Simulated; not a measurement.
C₃H₈Zn⁺, that is ZnMeEt with one electron fewer. Charge 1, multiplicity 2. Geometry r2SCAN-D4/def2-SVP, that of the neutral singlet; atoms count from 1.

```xyz
12

Zn   -0.604    0.004    0.586
C    -1.317   -0.802    2.197
H    -0.607   -0.730    3.039
H    -1.543   -1.872    2.053
H    -2.252   -0.312    2.518
C     0.106    0.819   -1.033
C     1.394    0.182   -1.569
H     0.274    1.896   -0.836
H    -0.680    0.790   -1.811
H     1.756    0.678   -2.487
H     2.217    0.231   -0.837
H     1.256   -0.884   -1.820
```

Q: Estimate the Mulliken populations from the PBE0/def2-TZVP orbitals of the program.

A: 
| atom | charge (e) | spin (α − β) | d electrons |
| --- | --- | --- | --- |
| Zn1 | 0.50 | 0.02 | 10.01 |
| C2 | -0.44 | 0.38 | – |
| H3 | 0.20 | 0.00 | – |
| H4 | 0.20 | 0.00 | – |
| H5 | 0.20 | 0.00 | – |
| C6 | -0.20 | 0.49 | – |
| C7 | -0.42 | 0.01 | – |
| H8 | 0.20 | 0.01 | – |
| H9 | 0.20 | 0.01 | – |
| H10 | 0.22 | 0.07 | – |
| H11 | 0.18 | 0.01 | – |
| H12 | 0.18 | 0.01 | – |
Mulliken values and Mayer orders depend strongly on the basis.

Q: Where does the spin sit?

A: Summed by element: Zn 0.02, C 0.88, H 0.10, of 1 unpaired in all. Largest on single atoms: C6 0.49, C2 0.38, H10 0.07.

Q: And the Mayer bond orders between bonded heavy atoms (over 0.3)?

A: Zn1–C2 0.85 (1.94 Å); Zn1–C6 0.64 (1.95 Å); C6–C7 1.09 (1.53 Å).
